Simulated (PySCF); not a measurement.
Isomers of C9H16O.

All values: PBE0/pcSseg-1 (PySCF) at GFN2-xTB geometries, gas phase, one conformer each.

(1) Rank by the highest IAO charge on any atom, lowest value first.
A. `[CH3:1][C:2]([CH3:3])([CH3:4])[C@H:5]1[CH:6]=[CH:7][O:8][CH2:9][CH2:10]1` with C2–C5–C6–C7 142°, C6–C7–O8–C9 10°, C7–O8–C9–C10 -43°, O8–C9–C10–C5 63°
B. `[CH3:1][C@@H:2]1[CH2:3][C:4]2([CH2:5][CH2:6][C@H:7]1[OH:8])[CH2:9][CH2:10]2` with C6–C7–O8–H 61°, C1–C2–C3–C4 -179°, C2–C3–C4–C5 57°, C3–C4–C5–C6 -57°, C4–C5–C6–C7 58°
C. `[CH3:1][CH2:2][C:3](=[O:4])[CH2:5][CH:6]1[CH2:7][CH2:8][CH2:9][CH2:10]1` with C1–C2–C3–O4 2°, C2–C3–C5–C6 -171°, C3–C5–C6–C7 69°, C5–C6–C7–C8 163°, C6–C7–C8–C9 -24°, C7–C8–C9–C10 -2°, C8–C9–C10–C6 26°

(2) Rank by the highest Hirshfeld charge on any atom, lowest value first.
A. `[CH3:1][O:2][CH2:3][C@H:4]1[CH:5]=[CH:6][CH2:7][CH2:8][CH2:9][CH2:10]1` with C1–O2–C3–C4 180°, O2–C3–C4–C5 72°, C3–C4–C5–C6 76°, C5–C6–C7–C8 53°, C6–C7–C8–C9 -74°, C7–C8–C9–C10 72°
B. `[CH3:1][CH2:2][C:3](=[O:4])[CH2:5][CH:6]1[CH2:7][CH2:8][CH2:9][CH2:10]1` with C1–C2–C3–O4 2°, C2–C3–C5–C6 -171°, C3–C5–C6–C7 69°, C5–C6–C7–C8 163°, C6–C7–C8–C9 -24°, C7–C8–C9–C10 -2°, C8–C9–C10–C6 26°
C. `[OH:1][C@@H:2]1[CH2:3][CH2:4][C@@H:5]2[CH2:6][CH2:7][CH2:8][C@@H:9]2[CH2:10]1` with H–O1–C2–C3 -54°, O1–C2–C3–C4 -178°, C2–C3–C4–C5 54°, C3–C4–C5–C6 71°, C4–C5–C6–C7 -157°
D. `[CH2:1]=[CH:2][C:3]1([CH2:4][OH:5])[CH2:6][CH2:7][CH2:8][CH2:9][CH2:10]1` with C1–C2–C3–C4 -98°, C2–C3–C4–O5 63°, C3–C4–O5–H -52°, C2–C3–C6–C7 171°, C3–C6–C7–C8 -55°, C6–C7–C8–C9 58°, C7–C8–C9–C10 -58°

(3) Rank by the lowest IAO charge on any atom, highest value first.
A. `[CH3:1][O:2][CH2:3][C@H:4]1[CH:5]=[CH:6][CH2:7][CH2:8][CH2:9][CH2:10]1` with C1–O2–C3–C4 180°, O2–C3–C4–C5 72°, C3–C4–C5–C6 76°, C5–C6–C7–C8 53°, C6–C7–C8–C9 -74°, C7–C8–C9–C10 72°
B. `[CH2:1]=[CH:2][C:3]1([CH2:4][OH:5])[CH2:6][CH2:7][CH2:8][CH2:9][CH2:10]1` with C1–C2–C3–C4 -98°, C2–C3–C4–O5 63°, C3–C4–O5–H -52°, C2–C3–C6–C7 171°, C3–C6–C7–C8 -55°, C6–C7–C8–C9 58°, C7–C8–C9–C10 -58°
C. `[CH3:1][CH:2]1[CH2:3][C:4](=[CH:5][O:6][CH:7]([CH3:8])[CH3:9])[CH2:10]1` with C4–C5–O6–C7 -161°, C5–O6–C7–C8 -166°
D. `[CH3:1][CH2:2][C:3](=[O:4])[CH2:5][CH:6]1[CH2:7][CH2:8][CH2:9][CH2:10]1` with C1–C2–C3–O4 2°, C2–C3–C5–C6 -171°, C3–C5–C6–C7 69°, C5–C6–C7–C8 163°, C6–C7–C8–C9 -24°, C7–C8–C9–C10 -2°, C8–C9–C10–C6 26°

Results:

(1) A (+0.158 e), B (+0.341 e), C (+0.391 e).

(2) A (+0.050 e), D (+0.138 e), C (+0.160 e), B (+0.179 e).

(3) A (-0.390 e), D (-0.417 e), C (-0.436 e), B (-0.551 e).

All values together:

```json
{"SMILES": "CC1CC(=COC(C)C)C1", "μ (D)": "1.24", "HOMO (eV)": "-5.91", "LUMO (eV)": "0.78", "lowest IAO charge (e)": "-0.436 (C)", "highest IAO charge (e)": "+0.150 (H)", "lowest Hirshfeld charge (e)": "-0.128 (C)", "highest Hirshfeld charge (e)": "+0.055 (C)"}
{"SMILES": "CO[C@@H]1CC[C@H]2CC[C@@H]1C2", "μ (D)": "1.12", "HOMO (eV)": "-7.11", "LUMO (eV)": "1.24", "lowest IAO charge (e)": "-0.400 (O)", "highest IAO charge (e)": "+0.156 (H)", "lowest Hirshfeld charge (e)": "-0.131 (O)", "highest Hirshfeld charge (e)": "+0.049 (H)"}
{"SMILES": "C=CC1(CO)CCCCC1", "μ (D)": "1.57", "HOMO (eV)": "-7.52", "LUMO (eV)": "0.13", "lowest IAO charge (e)": "-0.551 (O)", "highest IAO charge (e)": "+0.343 (H)", "lowest Hirshfeld charge (e)": "-0.228 (O)", "highest Hirshfeld charge (e)": "+0.138 (H)"}
{"SMILES": "CC(C)(C)[C@H]1C=COCC1", "μ (D)": "1.30", "HOMO (eV)": "-6.29", "LUMO (eV)": "0.82", "lowest IAO charge (e)": "-0.417 (C)", "highest IAO charge (e)": "+0.158 (H)", "lowest Hirshfeld charge (e)": "-0.123 (C)", "highest Hirshfeld charge (e)": "+0.053 (H)"}
{"SMILES": "CO[C@@H]1C[C@H]2C[C@@H]1[C@H](C)C2", "μ (D)": "1.11", "HOMO (eV)": "-7.15", "LUMO (eV)": "1.33", "lowest IAO charge (e)": "-0.413 (C)", "highest IAO charge (e)": "+0.156 (H)", "lowest Hirshfeld charge (e)": "-0.132 (O)", "highest Hirshfeld charge (e)": "+0.049 (H)"}
{"SMILES": "CCO[C@H]1C[C@H]2C[C@H](C2)C1", "μ (D)": "1.10", "HOMO (eV)": "-7.08", "LUMO (eV)": "1.38", "lowest IAO charge (e)": "-0.422 (C)", "highest IAO charge (e)": "+0.150 (H)", "lowest Hirshfeld charge (e)": "-0.122 (C/O)", "highest Hirshfeld charge (e)": "+0.052 (C)"}
{"SMILES": "C[C@@H]1CC2(CC[C@H]1O)CC2", "μ (D)": "1.54", "HOMO (eV)": "-7.47", "LUMO (eV)": "1.32", "lowest IAO charge (e)": "-0.551 (O)", "highest IAO charge (e)": "+0.341 (H)", "lowest Hirshfeld charge (e)": "-0.220 (O)", "highest Hirshfeld charge (e)": "+0.159 (H)"}
{"SMILES": "CCC(=O)CC1CCCC1", "μ (D)": "2.50", "HOMO (eV)": "-7.15", "LUMO (eV)": "-0.26", "lowest IAO charge (e)": "-0.417 (C)", "highest IAO charge (e)": "+0.391 (C)", "lowest Hirshfeld charge (e)": "-0.209 (O)", "highest Hirshfeld charge (e)": "+0.179 (C)"}
{"SMILES": "OC[C@@H]1CC[C@H]2CCC[C@H]21", "μ (D)": "1.57", "HOMO (eV)": "-7.54", "LUMO (eV)": "1.17", "lowest IAO charge (e)": "-0.550 (O)", "highest IAO charge (e)": "+0.343 (H)", "lowest Hirshfeld charge (e)": "-0.229 (O)", "highest Hirshfeld charge (e)": "+0.160 (H)"}
{"SMILES": "COC[C@H]1C=CCCCC1", "μ (D)": "1.43", "HOMO (eV)": "-6.89", "LUMO (eV)": "0.48", "lowest IAO charge (e)": "-0.390 (O)", "highest IAO charge (e)": "+0.157 (H)", "lowest Hirshfeld charge (e)": "-0.141 (O)", "highest Hirshfeld charge (e)": "+0.050 (H)"}
{"SMILES": "O[C@@H]1CC[C@@H]2CCC[C@@H]2C1", "μ (D)": "1.65", "HOMO (eV)": "-7.57", "LUMO (eV)": "1.21", "lowest IAO charge (e)": "-0.557 (O)", "highest IAO charge (e)": "+0.344 (H)", "lowest Hirshfeld charge (e)": "-0.229 (O)", "highest Hirshfeld charge (e)": "+0.160 (H)"}
{"SMILES": "OC[C@H]1CC12CCCCC2", "μ (D)": "1.82", "HOMO (eV)": "-7.38", "LUMO (eV)": "1.40", "lowest IAO charge (e)": "-0.552 (O)", "highest IAO charge (e)": "+0.345 (H)", "lowest Hirshfeld charge (e)": "-0.238 (O)", "highest Hirshfeld charge (e)": "+0.158 (H)"}
```

Conformers: `[CH3:1][CH:2]1[CH2:3][C:4](=[CH:5][O:6][CH:7]([CH3:8])[CH3:9])[CH2:10]1` with C4–C5–O6–C7 -161°, C5–O6–C7–C8 -166°; `[CH3:1][O:2][C@@H:3]1[CH2:4][CH2:5][C@H:6]2[CH2:7][CH2:8][C@@H:9]1[CH2:10]2` with C1–O2–C3–C4 -166°; `[CH2:1]=[CH:2][C:3]1([CH2:4][OH:5])[CH2:6][CH2:7][CH2:8][CH2:9][CH2:10]1` with C1–C2–C3–C4 -98°, C2–C3–C4–O5 63°, C3–C4–O5–H -52°, C2–C3–C6–C7 171°, C3–C6–C7–C8 -55°, C6–C7–C8–C9 58°, C7–C8–C9–C10 -58°; `[CH3:1][C:2]([CH3:3])([CH3:4])[C@H:5]1[CH:6]=[CH:7][O:8][CH2:9][CH2:10]1` with C2–C5–C6–C7 142°, C6–C7–O8–C9 10°, C7–O8–C9–C10 -43°, O8–C9–C10–C5 63°; `[CH3:1][O:2][C@@H:3]1[CH2:4][C@H:5]2[CH2:6][C@@H:7]1[C@H:8]([CH3:9])[CH2:10]2` with C1–O2–C3–C4 -172°; `[CH3:1][CH2:2][O:3][C@H:4]1[CH2:5][C@H:6]2[CH2:7][C@H:8]([CH2:9]2)[CH2:10]1` with C1–C2–O3–C4 -176°, C2–O3–C4–C5 84°; `[CH3:1][C@@H:2]1[CH2:3][C:4]2([CH2:5][CH2:6][C@H:7]1[OH:8])[CH2:9][CH2:10]2` with C6–C7–O8–H 61°, C1–C2–C3–C4 -179°, C2–C3–C4–C5 57°, C3–C4–C5–C6 -57°, C4–C5–C6–C7 58°; `[CH3:1][CH2:2][C:3](=[O:4])[CH2:5][CH:6]1[CH2:7][CH2:8][CH2:9][CH2:10]1` with C1–C2–C3–O4 2°, C2–C3–C5–C6 -171°, C3–C5–C6–C7 69°, C5–C6–C7–C8 163°, C6–C7–C8–C9 -24°, C7–C8–C9–C10 -2°, C8–C9–C10–C6 26°; `[OH:1][CH2:2][C@@H:3]1[CH2:4][CH2:5][C@H:6]2[CH2:7][CH2:8][CH2:9][C@@H:10]12` with H–O1–C2–C3 58°, O1–C2–C3–C4 -176°, C2–C3–C4–C5 -162°, C3–C4–C5–C6 40°, C4–C5–C6–C7 -141°, C5–C6–C7–C8 91°; `[CH3:1][O:2][CH2:3][C@H:4]1[CH:5]=[CH:6][CH2:7][CH2:8][CH2:9][CH2:10]1` with C1–O2–C3–C4 180°, O2–C3–C4–C5 72°, C3–C4–C5–C6 76°, C5–C6–C7–C8 53°, C6–C7–C8–C9 -74°, C7–C8–C9–C10 72°; `[OH:1][C@@H:2]1[CH2:3][CH2:4][C@@H:5]2[CH2:6][CH2:7][CH2:8][C@@H:9]2[CH2:10]1` with H–O1–C2–C3 -54°, O1–C2–C3–C4 -178°, C2–C3–C4–C5 54°, C3–C4–C5–C6 71°, C4–C5–C6–C7 -157°; `[OH:1][CH2:2][C@H:3]1[CH2:4][C:5]12[CH2:6][CH2:7][CH2:8][CH2:9][CH2:10]2` with H–O1–C2–C3 -53°, O1–C2–C3–C4 87°, C2–C3–C4–C5 114°, C3–C4–C5–C6 -111°, C4–C5–C6–C7 157°, C5–C6–C7–C8 57°.

Time and hardware: 12 timed runs behind this (PBE0/pcSseg-1 NMR shielding; inputs of 26 atoms) needed 56 s to 3.1 min of wall time each (median 67 s), on one thread of various AMD EPYC and Arm Neoverse processors (where recorded). Some hosts were shared, so the times are rough.
